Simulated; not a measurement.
All-electron atom: Cn I in [Rn] 5f14 6d10 7s2 (a chosen configuration; the ground configuration is not known).

Calculated with a radial shooting solver on a logarithmic mesh with Libxc functionals: non-relativistic Kohn-Sham, PBE, spin-polarised, spherical densities, point nucleus; relativity is left out, which matters for an element this heavy.

Energy parts (eV):
part                       energy
total                 -1114117.33
kinetic                1113934.94
electron-nucleus      -2640850.04
Hartree                 429140.69
exchange-correlation    -16342.92

Orbitals (lengths in bohr, moments of r in powers of bohr):
orbital	occ.	eigenvalue (eV)	<r>
1s	2	-151137.3	0.01348
2s	2	-27285.65	0.05603
2p	6	-26569.12	0.04714
3s	2	-7348.954	0.1374
3p	6	-6982.884	0.1297
3d	10	-6298.375	0.1116
4s	2	-2069.938	0.2836
4p	6	-1889.362	0.2804
4d	10	-1549.723	0.2714
4f	14	-1070.875	0.2498
5s	2	-503.3141	0.5540
5p	6	-424.1813	0.5669
5d	10	-280.2341	0.5975
5f	14	-95.8822	0.6798
6s	2	-78.6297	1.164
6p	6	-52.5686	1.264
6d	10	-12.3252	1.664
7s	2	-4.8530	3.397

The highest occupied level is 7s at -4.853 eV. The density falls to 0.001 e/bohr^3 at r = 4.75 bohr. Virial ratio -V/T = 2.00016. Summed over all electrons, <r^2> = 89.50 bohr^2, which gives a Langevin (diamagnetic) susceptibility term of -70.9 x 10^-6 cm^3/mol.

The run behind this took 5.4 s on one thread (processor not recorded).
